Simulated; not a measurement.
`N[SiH2]CBS` and `N[SiH2]CS[SiH3]` differ in one atom or group.

PBE0-D4/def2-TZVP geometries, multiplicity 1. Each molecule was computed in one conformer, which needn't be the lowest.

```tsv
property	`N[SiH2]CBS`
size of the dipole moment (ωB97M-V/def2-TZVPP) / D	1.28
HOMO energy (B3LYP/def2-TZVPP) / eV	-7.23
LUMO energy (B3LYP/def2-TZVPP) / eV	-1.08
HOMO energy (ωB97M-V/def2-TZVPP) / eV	-9.78
HOMO–LUMO gap (PBE/def2-TZVPP) / eV	4.25
size of the dipole moment (PBE/def2-TZVPP) / D	1.36
```

Q: Give the same properties after the change, and the shifts. (Best estimate.)

A: Computed: 
| property | `N[SiH2]CS[SiH3]` | shift |
| --- | --- | --- |
| size of the dipole moment (ωB97M-V/def2-TZVPP) / D | 0.87 | -0.41 |
| HOMO energy (B3LYP/def2-TZVPP) / eV | -6.76 | 0.47 |
| LUMO energy (B3LYP/def2-TZVPP) / eV | -0.19 | 0.89 |
| HOMO energy (ωB97M-V/def2-TZVPP) / eV | -9.20 | 0.58 |
| HOMO–LUMO gap (PBE/def2-TZVPP) / eV | 4.94 | 0.69 |
| size of the dipole moment (PBE/def2-TZVPP) / D | 0.93 | -0.43 |

With PBE0 the HOMO rises by 0.46 eV and the LUMO rises by 0.92 eV, so the gap widens by about 0.46 eV. PBE moves the HOMO by 0.27 eV and ωB97M-V by 0.58 eV. Dipoles are sizes alone; their direction can turn.

B3LYP here is the variant with VWN-RPA as its local correlation; programs differ in this.

Positive LUMOs are unbound, so they and the gaps depend on the basis.

Wall times of runs on species here (13 to 14 atoms): PBE0-D4/def2-TZVPP single point (2 runs), 1.6 to 1.7 s each on 2 to 4 threads, plus one NVIDIA H100 GPU for one of the runs; PBE0-D4/def2-TZVP relaxation (2 runs), 23 to 63 s each on 2 to 4 threads, plus one NVIDIA H100 GPU for one of the runs. They ran on AMD EPYC 7R13 or AMD EPYC 9R45. The hosts and some GPUs were shared, so the times are rough. The program was a development build.
